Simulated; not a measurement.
C4H8Ge (`C=[CH][GeH]1[CH2][CH2]1`), relaxed with RKS PBE0-D4/def2-TZVP from a PBE-D4/def2-SVP geometry. The force threshold is 0.005 eV/Å; the program also tests the step.

Charge 0, multiplicity 1.

Start:

```xyz
13

C     1.269    1.722   -0.724
C     1.111    1.235    0.523
Ge    0.195   -0.415    0.941
C    -0.517   -1.498   -0.535
C    -1.605   -0.703    0.193
H     0.915    1.178   -1.617
H     1.767    2.689   -0.907
H     1.501    1.814    1.381
H     0.533   -1.120    2.266
H    -0.515   -2.594   -0.407
H    -0.265   -1.189   -1.564
H    -2.338   -1.269    0.792
H    -2.051    0.151   -0.344
```

```json
{"step": "1", "energy (eV)": "-60784.0401", "largest force (eV/Å)": "0.608", "largest move (Å)": "0.000"}
{"step": "2", "energy (eV)": "-60784.0999", "largest force (eV/Å)": "0.193", "largest move (Å)": "0.030"}
{"step": "3 (rejected)", "energy (eV)": "-60784.0980", "largest force (eV/Å)": "0.322", "largest move (Å)": "0.058"}
{"step": "4", "energy (eV)": "-60784.1045", "largest force (eV/Å)": "0.175", "largest move (Å)": "0.029"}
{"step": "5", "energy (eV)": "-60784.1052", "largest force (eV/Å)": "0.097", "largest move (Å)": "0.050"}
{"step": "6", "energy (eV)": "-60784.1058", "largest force (eV/Å)": "0.024", "largest move (Å)": "0.012"}
{"step": "7", "energy (eV)": "-60784.1059", "largest force (eV/Å)": "0.040", "largest move (Å)": "0.022"}
{"step": "8", "energy (eV)": "-60784.1062", "largest force (eV/Å)": "0.037", "largest move (Å)": "0.021"}
{"step": "9", "energy (eV)": "-60784.1064", "largest force (eV/Å)": "0.060", "largest move (Å)": "0.073"}
{"step": "10 (rejected)", "energy (eV)": "-60784.1062", "largest force (eV/Å)": "0.085", "largest move (Å)": "0.028"}
{"step": "11", "energy (eV)": "-60784.1067", "largest force (eV/Å)": "0.009", "largest move (Å)": "0.014"}
{"step": "12 (rejected)", "energy (eV)": "-60784.1062", "largest force (eV/Å)": "0.032", "largest move (Å)": "0.022"}
{"step": "13", "energy (eV)": "-60784.1068", "largest force (eV/Å)": "0.006", "largest move (Å)": "0.011"}
{"step": "14", "energy (eV)": "-60784.1068", "largest force (eV/Å)": "0.011", "largest move (Å)": "0.022"}
{"step": "15", "energy (eV)": "-60784.1068", "largest force (eV/Å)": "0.010", "largest move (Å)": "0.020"}
{"step": "16", "energy (eV)": "-60784.1069", "largest force (eV/Å)": "0.004", "largest move (Å)": "0.011"}
{"step": "17 (rejected)", "energy (eV)": "-60784.1069", "largest force (eV/Å)": "0.007", "largest move (Å)": "0.011"}
{"step": "18", "energy (eV)": "-60784.1069", "largest force (eV/Å)": "0.002", "largest move (Å)": "0.002"}
```

End:

```xyz
13

C     1.345    1.668   -0.716
C     1.051    1.266    0.515
Ge    0.191   -0.409    0.911
C    -0.539   -1.450   -0.555
C    -1.612   -0.714    0.246
H     1.150    1.051   -1.588
H     1.796    2.638   -0.906
H     1.281    1.919    1.353
H     0.608   -1.135    2.186
H    -0.518   -2.530   -0.469
H    -0.362   -1.105   -1.568
H    -2.290   -1.320    0.837
H    -2.100    0.121   -0.246
```

It took 25 s on 2 threads of an AMD EPYC 7R13 on a shared host and a share of an NVIDIA H100 80 GB, with 0.91 GiB of host memory at the peak.
